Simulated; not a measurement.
Reactions of C₂H₉AlOSi, SMILES `[CH3][AlH][O][SiH2]C`.

Gas-phase electronic energies from the program, PBE0-D4/def2-TZVP geometries. CBS: MP2 limit from def2 TZ/QZ plus the TZ coupled-cluster correction, frozen cores. This one scheme is used for every species, atoms too. Functionals use def2-TZVPP. No spin–orbit coupling; open shells (•) take unrestricted orbitals. Spin–orbit coupling would lower the free atoms: a little for Al, C, O, Si. Bonds to Se, Zn are less sure, by a few kJ/mol each and by 10 to 20 or more in all where they break to atoms, as the def2 sets lack core-valence functions. Scalar relativity is left out up to krypton. One conformer a species, not always the lowest. Close contacts that the SMILES don't draw, and that count in the energies: H···Al 1.94 Å in `B[Se][AlH][CH3]`.

```json
{"reaction": "`[CH3][AlH][O][SiH2]C` + `B[SeH]` → `B[Se][AlH][CH3]` + `C[SiH2]O`", "PBE0-D4 (kJ/mol)": "29", "CCSD/CBS(def2) (kJ/mol)": "44", "HF/CBS(def2) (kJ/mol)": "81", "CCSD(T)/CBS(def2) (kJ/mol)": "37"}
{"reaction": "`[CH3][AlH][O][SiH2]C` + ethane → `CC[SiH2]C` + `[CH3][AlH][OH]`", "PBE0-D4 (kJ/mol)": "117", "CCSD/CBS(def2) (kJ/mol)": "127", "HF/CBS(def2) (kJ/mol)": "152", "CCSD(T)/CBS(def2) (kJ/mol)": "124"}
{"reaction": "`[CH3][AlH][O][SiH2]C` + `OC[SiH2]O` → `COC[SiH2]O` + `[CH3][AlH][O][SiH3]`", "PBE0-D4 (kJ/mol)": "89", "CCSD/CBS(def2) (kJ/mol)": "89", "HF/CBS(def2) (kJ/mol)": "77", "CCSD(T)/CBS(def2) (kJ/mol)": "89"}
{"reaction": "`[CH3][AlH][O][SiH2]C` + BH₃ → `[BH2][AlH][O][SiH2]C` + CH₄", "PBE0-D4 (kJ/mol)": "18", "CCSD/CBS(def2) (kJ/mol)": "23", "HF/CBS(def2) (kJ/mol)": "24", "CCSD(T)/CBS(def2) (kJ/mol)": "24"}
{"reaction": "`[CH3][AlH][O][SiH2]C` → Al• + 2 C• + 9 H• + O• + Si•", "PBE0-D4 (kJ/mol)": "5037", "CCSD/CBS(def2) (kJ/mol)": "5037", "HF/CBS(def2) (kJ/mol)": "3889", "CCSD(T)/CBS(def2) (kJ/mol)": "5088"}
{"reaction": "`[CH3][AlH][O][SiH2]C` → `CO[SiH2][AlH][CH3]`", "PBE0-D4 (kJ/mol)": "262", "CCSD/CBS(def2) (kJ/mol)": "284", "HF/CBS(def2) (kJ/mol)": "291", "CCSD(T)/CBS(def2) (kJ/mol)": "282"}
{"reaction": "`[CH3][AlH][O][SiH2]C` + `[NH2][ZnH]` → `C[SiH2][NH][ZnH]` + `[CH3][AlH][OH]`", "PBE0-D4 (kJ/mol)": "44", "CCSD/CBS(def2) (kJ/mol)": "49", "HF/CBS(def2) (kJ/mol)": "61", "CCSD(T)/CBS(def2) (kJ/mol)": "46"}
{"reaction": "`[CH3][AlH][O][SiH2]C` + H₂O → `[CH3][AlH][OH]` + `C[SiH2]O`", "PBE0-D4 (kJ/mol)": "23", "CCSD/CBS(def2) (kJ/mol)": "27", "HF/CBS(def2) (kJ/mol)": "28", "CCSD(T)/CBS(def2) (kJ/mol)": "26"}
{"reaction": "`[CH3][AlH][O][SiH2]C` + `C[SeH]` → `[CH3][AlH][Se]C` + `C[SiH2]O`", "PBE0-D4 (kJ/mol)": "35", "CCSD/CBS(def2) (kJ/mol)": "45", "HF/CBS(def2) (kJ/mol)": "61", "CCSD(T)/CBS(def2) (kJ/mol)": "42"}
{"reaction": "`[CH3][AlH][O][SiH2]C` + `BN[SiH](C)C` → `BN([SiH2]C)[SiH](C)C` + `[CH3][AlH][OH]`", "PBE0-D4 (kJ/mol)": "62", "CCSD/CBS(def2) (kJ/mol)": "68", "HF/CBS(def2) (kJ/mol)": "93", "CCSD(T)/CBS(def2) (kJ/mol)": "64"}
```

Largest T1 diagnostic: 0.018, for Al•.

Wall-clock times of runs on species here (3 to 21 atoms): PBE0-D4/def2-TZVPP single point (21 runs), 0.2 to 9 s each on 2 to 4 threads, plus one NVIDIA H100 GPU for one of the runs; PBE0-D4/def2-TZVP relaxation (21 runs), 0.8 s to 1.9 min each on 2 to 4 threads, plus one NVIDIA H100 GPU for one of the runs; CCSD(T)/def2-TZVPP single point (19 runs), 0.3 s to 17 min each on 2 to 4 threads, plus one NVIDIA H100 GPU for one of the runs; PBE0-D4/def2-TZVP vibrational analysis (16 runs), 0.8 s to 3.6 min each on 2 to 4 threads. They ran on various AMD EPYC, Arm Neoverse and Intel Xeon processors (where recorded). Some hosts and some GPUs were shared, and the program was a development build.
